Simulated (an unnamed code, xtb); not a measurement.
One start relaxed at several levels (xtb for GFN2-xTB, else the unnamed code in def2-TZVP; the unnamed code runs restricted): CH6Cl2Si2 (intended: SMILES [SiH3][SiH2]C(Cl)Cl), H9 moved onto C3.

```xyz
11

Si     0.2263    -1.3372     1.2136
Si    -0.2744    -0.5957    -0.8361
C     -0.5358     1.2559    -0.8262
Cl    -1.8790     1.6704     0.2638
Cl     0.9476     2.0722    -0.2814
H      1.4577    -0.6831     1.6799
H      0.4254    -2.7935     1.1723
H     -0.8773    -1.0151     2.1302
H      0.4636     0.7576    -0.9108
H      0.8280    -0.9249    -1.7514
H     -0.7820     1.5936    -1.8537
```
Charge 0, spin multiplicity 1.

Bonds are judged by distance (1.2 times the sum of covalent radii, 1.32 for bridging hydrogen, 1.5 where pieces are held stiffly; atoms across a flat four-ring of two O, N, S or halogen bridges, and doubly bridged s-block atoms, are not joined).

```json
[
 {"level": "GFN2-xTB", "first stationary point": "very flat minimum (lowest mode 9 cm⁻¹; its symmetry is not resolved)", "lowering from it (kcal/mol)": "0.0", "final structure": "complex of H4Si2 + CH2Cl2 (closest contact H···H 2.5 Å), ClCCl.[SiH][SiH3]", "point group": "C1", "Cl–Si bonds (Å)": "-", "C–Cl bonds (Å)": "1.769 to 1.771", "Si–Si bonds (Å)": "2.279", "lowest mode (cm⁻¹)": "9", "rough cost (core-s, shared machine)": "-"},
 {"level": "PBE", "first stationary point": "minimum", "lowering from it (kcal/mol)": "0.0", "final structure": "complex of H4Si2 + CH2Cl2 (closest contact Si···H 2.0 Å), ClCCl.[SiH][SiH3]", "point group": "C1", "Cl–Si bonds (Å)": "-", "C–Cl bonds (Å)": "1.768 to 1.769", "Si–Si bonds (Å)": "2.390", "lowest mode (cm⁻¹)": "23", "rough cost (core-s, shared machine)": "1000"},
 {"level": "PBE0", "first stationary point": "minimum", "lowering from it (kcal/mol)": "0.0", "final structure": "___", "point group": "C1", "Cl–Si bonds (Å)": "___", "C–Cl bonds (Å)": "___", "Si–Si bonds (Å)": "___", "lowest mode (cm⁻¹)": "29", "rough cost (core-s, shared machine)": "1000"}
]
```

**Question.** Estimate the withheld PBE0 entries.

**Answer.** 
- PBE0, final structure: compared with the intended structure, lost Si–C, Si–H; formed Si–Cl, C–H (bonds: 1 Cl–Si, 2 C–Cl, 2 C–H, 4 H–Si, 1 Si–Si)
- PBE0, Cl–Si bonds (Å): 2.396
- PBE0, C–Cl bonds (Å): 1.745 to 1.805
- PBE0, Si–Si bonds (Å): 2.383

GFN2-xTB: Another start of this set ends 40.3 kcal/mol lower at this level (the intended structure, SMILES [SiH3][SiH2]C(Cl)Cl; Cs).
GFN2-xTB: Distances between the pieces and their soft modes are only loosely converged.
PBE: Another start of this set ends 48.4 kcal/mol lower at this level (the intended structure, SMILES [SiH3][SiH2]C(Cl)Cl; Cs).
PBE0: Another start of this set ends 39.5 kcal/mol lower at this level (the intended structure, SMILES [SiH3][SiH2]C(Cl)Cl; Cs).
